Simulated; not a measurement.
The numbers below are computed, except where a source is named.
Species: Br II. Configuration: [Ar] 3d9.5 4s2 4p4.5 (fractional occupations, a model configuration). Level of theory: non-relativistic Kohn-Sham, BP86, spin-polarised, spherical densities, point nucleus; open shells are filled with parallel spins first (a radial shooting solver on a logarithmic mesh with Libxc functionals).

Normalised radial functions P(r) = r R(r), r in bohr:

| r | 3d down | 4s down |
|---|---|---|
| 0.006273 | 0.0002 | 0.0890 |
| 0.009358 | 0.0005 | 0.1181 |
| 0.01396 | 0.0016 | 0.1468 |
| 0.02083 | 0.0051 | 0.1631 |
| 0.03107 | 0.0150 | 0.1455 |
| 0.04635 | 0.0423 | 0.0670 |
| 0.06915 | 0.1106 | -0.0809 |
| 0.1032 | 0.2616 | -0.2401 |
| 0.1539 | 0.5386 | -0.2569 |
| 0.2296 | 0.9228 | 0.0032 |
| 0.3425 | 1.2510 | 0.3744 |
| 0.5109 | 1.2706 | 0.3683 |
| 0.7622 | 0.9177 | -0.2003 |
| 1.137 | 0.4413 | -0.7936 |
| 1.696 | 0.1261 | -0.8212 |
| 2.531 | 0.0175 | -0.4155 |
| 3.775 | 0.0009 | -0.0981 |
| 5.632 | 0.0000 | -0.0086 |

3d down: eigenvalue -85.542 eV, 0 radial nodes, <r> = 0.579 bohr, 90 % of the charge inside 0.948 bohr. 4s down: eigenvalue -30.300 eV, 3 radial nodes at r = 0.0567, 0.229, 0.679 bohr, <r> = 1.63 bohr, 90 % of the charge inside 2.41 bohr.

Time and hardware: the calculation behind this needed 0.14 s of wall time on one thread (processor not recorded).
